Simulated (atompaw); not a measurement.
## Plane-wave convergence, PAW (atompaw) potential for Tm

thulium, PAW, made with atompaw 4.2.0.5 (PBEsol, scalar-relativistic). Core [Kr] 4d10 5s2, reference 4f13 5p6 5d0 6s1.75 6p0.25. Waves: 6s (bound): rc 3.00 bohr; 6s channel at 3.95 Ry: rc 3.00 bohr; 5p (bound): rc 2.00 bohr; 6p (bound): rc 3.00 bohr; 5d (bound, empty): rc 3.00 bohr; 5d channel at 0.4 Ry: rc 3.00 bohr; 4f (bound): rc 0.95 bohr; 4f channel at 0.15 Ry: rc 0.95 bohr. Local part: troulliermartins scheme with l = 4 at -0.5 Ry, radius 2.00 bohr. Core correction: smooth core density matched at 2.15 bohr. Augmentation charge: sinc compensation charge, radius 2.65 bohr; PAW radius 3.00 bohr; waves and projectors: custom rrkj gramschmidtortho.

The pseudo-atom Hamiltonian at the reference potential is diagonalised in spherical Bessel functions j_l(qr) that vanish at 20 bohr, with q² up to the cutoff. All-electron valence levels (Ry): 6s -0.3035, 5p -2.0106, 6p -0.0950, 5d -0.0798, 4f -0.2606.

Q: How do the lowest levels (Ry) of each channel move with the cutoff, and are there ghosts?

A:

```csv
cutoff (Ry),s #1,s #2,p #1,p #2,d #1,d #2,f #1,Σ f·Δε (mRy)
8,-3.2931,-0.3035,-1.4278,-0.0949,-0.0761,0.0467,0.0866,8008.7
15,-3.3771,-0.3035,-2.0007,-0.0950,-0.0797,0.0461,0.0866,4571.2
25,-3.3914,-0.3035,-2.0103,-0.0950,-0.0798,0.0461,0.0866,4513.9
35,-3.3984,-0.3035,-2.0106,-0.0950,-0.0798,0.0461,0.0866,4512.0
50,-3.3998,-0.3035,-2.0106,-0.0950,-0.0798,0.0461,0.0866,4511.7
70,-3.3998,-0.3035,-2.0106,-0.0950,-0.0798,0.0461,0.0866,4511.4
100,-3.3998,-0.3035,-2.0107,-0.0950,-0.0798,0.0461,-0.0385,2885.5
140,-3.3998,-0.3035,-2.0107,-0.0950,-0.0798,0.0461,-0.2523,106.1
180,-3.3998,-0.3035,-2.0107,-0.0950,-0.0798,0.0461,-0.2575,38.2
260,-3.3998,-0.3035,-2.0107,-0.0950,-0.0798,0.0461,-0.2602,3.5
400,-3.3998,-0.3035,-2.0107,-0.0950,-0.0798,0.0461,-0.2605,0.0
```

Result: ghost state, extra bound levels that the all-electron valence spectrum of the same l lacks: s at -46.3 eV (a true bound ghost makes a file unfit for plane-wave use); 10 mRy is reached at 230 Ry and 1 mRy at over 300 Ry.

Run time: the atompaw run behind this took 2.2 min of wall time on one thread (processor not recorded).
